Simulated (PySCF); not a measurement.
Values are calculated unless marked as measured or tabulated.
Job file (NMR shieldings):

```
$ OMP_NUM_THREADS=1 python run.py task.json out

{"job": {"kind": "hnmr", "xc": "PBE", "basis": {"default": "pcSseg-1", "I": "x2c-TZVPall-2c", "Se": "x2c-TZVPall-2c"}, "rel": "so"}, "charge": 0, "multiplicity": 1}
I      3.111440     0.237818    -0.307677
C      1.059733     0.045509    -0.037609
N      0.425453    -1.016206    -0.363639
N     -0.867435    -0.986079    -0.131058
C     -1.325562     0.090726     0.387155
Se    -0.031185     1.421043     0.710378
H     -2.369110     0.212093     0.614964
```

Keys: rel nr, sf, so or ecp = non-relativistic, spin-free X2C, spin–orbit X2C, core potentials. Where two scalar SCFs are printed, the second keeps all basis functions and supplies the properties. Unless the job says otherwise: screened-nuclear two-electron spin–orbit term, Gaussian nuclei, grid level 2, density fitting; us- before a basis frees its s functions. Densities at nuclei with contracted s functions are some per cent off.

Output: (geometry: GFN2-xTB)

```
spin-free SCF
coarse grid: 38432 points
cycle   1  E = -9730.8237246073  dE =  9.871e-01  |g| = 4.432e-01  |ddm| = 3.224e+00
cycle   2  E = -9730.3414958245  dE =  4.822e-01  |g| = 1.439e+00  |ddm| = 1.962e+00
cycle   3  E = -9730.8391033081  dE = -4.976e-01  |g| = 2.864e-01  |ddm| = 1.780e+00
cycle   4  E = -9730.8561242777  dE = -1.702e-02  |g| = 1.006e-01  |ddm| = 3.109e-01
cycle   5  E = -9730.8568159382  dE = -6.917e-04  |g| = 8.147e-02  |ddm| = 1.282e-01
cycle   6  E = -9730.8585137575  dE = -1.698e-03  |g| = 1.731e-02  |ddm| = 6.781e-02
cycle   7  E = -9730.8585905052  dE = -7.675e-05  |g| = 5.293e-03  |ddm| = 1.881e-02
cycle   8  E = -9730.8585965645  dE = -6.059e-06  |g| = 1.184e-03  |ddm| = 4.597e-03
final grid: 76896 points
cycle   9  E = -9730.8560246824  dE =  1.747e-06  |g| = 2.786e-03  |ddm| = 4.836e-03
cycle  10  E = -9730.8560087269  dE =  1.596e-05  |g| = 8.080e-03  |ddm| = 1.136e-02
cycle  11  E = -9730.8560261242  dE = -1.740e-05  |g| = 1.701e-03  |ddm| = 8.769e-03
cycle  12  E = -9730.8560268418  dE = -7.177e-07  |g| = 2.393e-04  |ddm| = 1.816e-03
cycle  13  E = -9730.8560268528  dE = -1.100e-08  |g| = 5.138e-05  |ddm| = 2.042e-04
cycle  14  E = -9730.8560268534  dE = -5.148e-10  |g| = 1.962e-05  |ddm| = 4.912e-05
converged SCF energy = -9730.8560268534
two-component SCF
cycle   1  E = -9729.8677652026  dE = -9.730e+03  |FDS-SDF| = 5.784e+01
cycle   2  E = -9732.1415032438  dE = -2.274e+00  |FDS-SDF| = 7.267e-02
cycle   3  E = -9732.1414842242  dE =  1.902e-05  |FDS-SDF| = 1.718e-02
cycle   4  E = -9732.1413335434  dE =  1.507e-04  |FDS-SDF| = 2.827e-02
cycle   5  E = -9732.1415101992  dE = -1.767e-04  |FDS-SDF| = 6.457e-03
cycle   6  E = -9732.1415175406  dE = -7.341e-06  |FDS-SDF| = 1.897e-03
cycle   7  E = -9732.1415184400  dE = -8.994e-07  |FDS-SDF| = 7.517e-04
cycle   8  E = -9732.1415185495  dE = -1.096e-07  |FDS-SDF| = 3.338e-04
cycle   9  E = -9732.1415185754  dE = -2.589e-08  |FDS-SDF| = 7.426e-05
converged, E = -9732.1415185754

Field gradients (au) and densities at the nuclei (bohr^-3)
atom        Vxx        Vyy        Vzz        centre      nuclear mean
  0 I     -5.9210    -6.9876    12.9086     226995.074     224948.330
  1 C     -0.0205    -0.1561     0.1765        114.698        114.698
  2 N      0.3314     0.6503    -0.9817        186.189        186.189
  3 N      0.3749     0.6225    -0.9974        186.184        186.184
  4 C      0.1229     0.1631    -0.2860        114.668        114.667
  5 Se     0.3347     2.6495    -2.9842      35215.829      35192.208
  6 H     -0.1572    -0.1776     0.3348          0.384          0.384
without picture change
  0 I                           14.0341                    482227.355
  5 Se                          -3.0813                     53021.726

Core orbital energies (eV)
atom   shell        mean    spread
  0 I  1s       -32914.371   0.000
  0 I  2s        -5085.269   0.000
  0 I  3s        -1026.475   0.000
  0 I  4s         -180.199   0.000
  0 I  5s          -18.279   0.000
  0 I  2p1/2     -4770.408   0.000
  0 I  2p3/2     -4473.505   0.044
  0 I  3p1/2      -896.641   0.000
  0 I  3p3/2      -840.617   0.107
  0 I  4p1/2      -134.939   0.000
  0 I  4p3/2      -124.003   0.237
  0 I  3d3/2      -611.867   0.099
  0 I  3d5/2      -600.262   0.129
  0 I  4d3/2       -51.216   0.274
  0 I  4d5/2       -49.509   0.367
  5 Se 1s       -12491.753   0.000
  5 Se 2s        -1606.858   0.000
  5 Se 3s         -213.664   0.000
  5 Se 4s          -20.152   0.000
  5 Se 2p1/2     -1441.391   0.000
  5 Se 2p3/2     -1400.138   0.034
  5 Se 3p1/2      -157.158   0.000
  5 Se 3p3/2      -151.325   0.107
  5 Se 3d3/2       -53.992   0.121
  5 Se 3d5/2       -53.146   0.157

vertical triplet (scalar unrestricted SCF): 3.661 eV

Shielding tensors (ppm)
atom      isotropic    diamagn.    paramagn.     s11        s22        s33       span
  0 I      3282.24     5093.97    -1811.73    2129.90    2813.72    4903.12    2773.22
  1 C        69.01      250.87     -181.85     -39.94     116.35     130.64     170.58
  2 N      -145.35      325.30     -470.65    -393.96    -120.82      78.73     472.70
  3 N      -146.47      324.83     -471.30    -442.76    -106.79     110.13     552.89
  4 C        19.64      251.79     -232.15     -44.61      43.33      60.20     104.81
  5 Se      757.36     2877.29    -2119.93     -52.63     943.52    1381.18    1433.81
  6 H        21.93       28.98       -7.05      17.95      19.39      28.45      10.50
```

The heavy atom's core functions are contracted and can't respond, so its own shielding, couplings, hyperfine terms or core-hole energies here are not to be used.

Cost: 110 s wall time on 1 thread of an Intel Xeon Platinum 8375C, shared host.
